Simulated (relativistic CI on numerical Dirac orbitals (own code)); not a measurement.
Calculated levels, Cn CI

These numbers are calculated, not measured: Dirac-Coulomb-Breit CI, KLI orbitals optimised for each configuration, model QED (radiative potential, 1s self-energy scaled to tabulated hydrogen-like ionisation energies up to Z = 110 and extrapolated), unscaled Slater integrals (own radial code, finite nucleus).

Configurations in the expansion (outside the closed core [Ne]): 3s², 3s3p, 3p², 3s3d, 3d², 3p3d, 3p4s, 3s4s, 3d4s, 3s4p, 3s4d, 3s4f, 3s5s, 3s5p, 4s², 3s5d, 3s5f, 3s5g, 3s6s, 3s6p, 3s6d. Levels of other configurations are missing.

```tsv
No.	Configuration	Term	J	E (eV)	%	jj configuration (%)
1	3s²	¹S	0	0.0	99	closed (99)
2	3s3p	³P°	0	269.0	100	3s 3p1/2 (100)
3	3s3p	³P°	1	298.3	68	3s 3p1/2 (100)
4	3p²	³P	0	639.5	67	3p1/2^2 (99)
5	3s3p	³P°	2	3325.8	100	3s 3p3/2 (100)
6	3s3p	¹P°	1	3388.6	68	3s 3p3/2 (100)
7	3p²	¹D	2	3650.6	43	3p1/2 3p3/2 (64)
8	3p²	³P	1	3666.3	98	3p1/2 3p3/2 (98)
9	3s3d	³D	1	3685.7	98	3s 3d3/2 (98)
10	3s3d	³D	2	3725.4	44	3s 3d3/2 (64)
11	3p3d	³F°	2	3969.9	75	3p1/2 3d3/2 (100)
12	3p3d	³D°	1	4039.7	50	3p1/2 3d3/2 (100)
13	3s3d	³D	3	4238.5	100	3s 3d5/2 (100)
14	3s3d	¹D	2	4267.8	63	3s 3d5/2 (99)
15	3p3d	³P°	2	4562.2	48	3p1/2 3d5/2 (100)
16	3p3d	³F°	3	4569.0	46	3p1/2 3d5/2 (100)
17	3p²	³P	2	6734.2	66	3p3/2^2 (100)
18	3p²	¹S	0	6768.9	67	3p3/2^2 (100)
19	3p3d	³D°	2	7056.1	53	3p3/2 3d3/2 (100)
20	3p3d	³F°	3	7071.1	53	3p3/2 3d3/2 (100)
21	3p3d	³P°	1	7073.3	55	3p3/2 3d3/2 (100)
22	3p3d	³P°	0	7074.2	100	3p3/2 3d3/2 (100)
23	3d²	³F	2	7397.2	69	3d3/2^2 (100)
24	3d²	³P	0	7445.7	63	3d3/2^2 (100)
25	3p3d	³F°	4	7590.7	100	3p3/2 3d5/2 (100)
26	3p3d	¹D°	2	7610.1	45	3p3/2 3d5/2 (100)
27	3p3d	³D°	3	7638.4	69	3p3/2 3d5/2 (100)
28	3p3d	¹P°	1	7661.0	61	3p3/2 3d5/2 (100)
29	3d²	³F	3	7944.1	100	3d3/2 3d5/2 (100)
30	3d²	³P	2	7963.3	50	3d3/2 3d5/2 (100)
31	3d²	¹G	4	7967.2	78	3d3/2 3d5/2 (100)
32	3d²	³P	1	7975.3	100	3d3/2 3d5/2 (100)
33	3d²	³F	4	8504.9	78	3d5/2^2 (100)
34	3d²	¹D	2	8524.1	48	3d5/2^2 (100)
35	3d²	¹S	0	8569.9	63	3d5/2^2 (100)
36	3s4s	³S	1	9440.2	100	3s 4s (100)
37	3s4s	¹S	0	9471.4	100	3s 4s (100)
38	3s4p	³P°	0	9578.6	100	3s 4p1/2 (100)
39	3s4p	³P°	1	9580.1	67	3s 4p1/2 (100)
40	3p4s	³P°	0	9757.3	100	3p1/2 4s (100)
41	3p4s	³P°	1	9759.7	67	3p1/2 4s (100)
42	3s4p	³P°	2	10813.1	100	3s 4p3/2 (100)
43	3s4p	¹P°	1	10821.9	67	3s 4p3/2 (100)
44	3s4d	³D	1	10945.0	100	3s 4d3/2 (100)
45	3s4d	³D	2	10945.8	61	3s 4d3/2 (100)
46	3s4d	³D	3	11182.9	100	3s 4d5/2 (100)
47	3s4d	¹D	2	11186.0	61	3s 4d5/2 (100)
48	3s4f	³F°	2	11250.0	100	3s 4f5/2 (100)
49	3s4f	³F°	3	11254.1	63	3s 4f5/2 (100)
50	3s4f	³F°	4	11352.8	100	3s 4f7/2 (100)
51	3s4f	¹F°	3	11362.1	63	3s 4f7/2 (100)
52	3p4s	³P°	2	12829.5	100	3p3/2 4s (100)
53	3p4s	¹P°	1	12837.6	67	3p3/2 4s (100)
54	3d4s	³D	1	13149.3	100	3d3/2 4s (100)
55	3d4s	³D	2	13151.3	61	3d3/2 4s (100)
56	3s5s	³S	1	13545.0	100	3s 5s (100)
57	3s5s	¹S	0	13556.3	100	3s 5s (100)
58	3s5p	³P°	0	13611.7	100	3s 5p1/2 (100)
59	3s5p	³P°	1	13612.2	67	3s 5p1/2 (100)
60	3d4s	³D	3	13707.9	100	3d5/2 4s (100)
61	3d4s	¹D	2	13712.5	61	3d5/2 4s (100)
62	3s5p	³P°	2	14225.4	100	3s 5p3/2 (100)
63	3s5p	¹P°	1	14228.7	67	3s 5p3/2 (100)
64	3s5d	³D	1	14289.3	100	3s 5d3/2 (100)
65	3s5d	³D	2	14289.7	61	3s 5d3/2 (100)
66	3s5d	³D	3	14411.6	100	3s 5d5/2 (100)
67	3s5d	¹D	2	14413.1	61	3s 5d5/2 (100)
68	3s5f	³F°	2	14444.7	100	3s 5f5/2 (100)
69	3s5f	³F°	3	14446.2	62	3s 5f5/2 (100)
70	3s5f	³F°	4	14497.9	100	3s 5f7/2 (100)
```

Energies count from the lowest computed level; ° marks odd parity. Filled j subshells are mostly left out of the jj labels.

The mean weight of the leading LS term, summed over parents, in these 70 levels is 78 %, and that of the leading jj configuration (from the same eigenvectors) 99 %, so jj coupling describes them better and the LS labels are nominal.

At this charge energies of transitions that change n are usually good to better than 1 %, and those within a shell (Δn = 0) to a few per cent.

LS names give the leading component of a level, which can be under half, so a name can repeat, a term be missing and a line seem to break the LS rules.

Time and hardware: the run behind this took 1.1 s on one thread (processor not recorded).
